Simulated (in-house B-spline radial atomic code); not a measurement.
Ionisation energies with and without relativity, with size and susceptibility from the Dirac run. Dirac energy differences include first-order Breit, QED and recoil terms. NIST's values go from ground level to ground level; the uncertainty of those that are theory runs from under 0.1 % in few-electron ions to several per cent in heavy many-electron ones. Computed with a radial B-spline atomic code at the basis-set limit: non-relativistic Hartree-Fock and Dirac-Hartree-Fock, averages of the configuration (point nuclei without relativity, finite nuclei with it).

```csv
ion,configuration,configuration after,ionisation non-relativistic (eV),ionisation Dirac Breit and QED (eV),tabulated value (eV),tabulated kind,radius at density 0.001 (bohr),diamagnetic susceptibility (10⁻⁶ cm³/mol)
Ta5+,[Xe] 4f14,[Xe] 4f13,100.02,91.57,94.01,semi-empirical,2.737,-20.678
W5+,[Xe] 4f14 5d1,[Xe] 4f14,64.41,62.99,64.77,semi-empirical,2.89,-21.621
Re5+,[Xe] 4f14 5d2,[Xe] 4f14 5d1,67.23,65.74,67,tabulated theory,2.957,-22.373
Os5+,[Xe] 4f14 5d3,[Xe] 4f14 5d2,70.05,68.49,70.1,tabulated theory,2.979,-22.969
Ir5+,[Xe] 4f14 5d4,[Xe] 4f14 5d3,72.89,71.26,72,tabulated theory,2.978,-23.436
Pt5+,[Xe] 4f14 5d5,[Xe] 4f14 5d4,75.73,74.03,75,tabulated theory,2.963,-23.797
Au5+,[Xe] 4f14 5d6,[Xe] 4f14 5d5,78.58,76.81,74,tabulated theory,2.94,-24.07
Hg5+,[Xe] 4f14 5d7,[Xe] 4f14 5d6,81.44,79.61,76.6,measured,2.913,-24.27
Tl5+,[Xe] 4f14 5d8,[Xe] 4f14 5d7,84.32,82.41,80,tabulated theory,2.883,-24.409
Pb5+,[Xe] 4f14 5d9,[Xe] 4f14 5d8,87.20,85.22,82.9,tabulated theory,2.851,-24.496
Bi5+,[Xe] 4f14 5d10,[Xe] 4f14 5d9,90.10,88.05,88.4,semi-empirical,2.819,-24.541
Po5+,[Xe] 4f14 5d10 6s1,[Xe] 4f14 5d10,62.05,69.05,69.1,tabulated theory,3.059,-26.031
At5+,[Xe] 4f14 5d10 6s2,[Xe] 4f14 5d10 6s1,64.56,71.84,72,tabulated theory,3.151,-27.289
```

Time and hardware: 52 timed runs behind this took 0.07 to 1.9 s of wall time each (median 0.76 s), on one thread (processor not recorded).
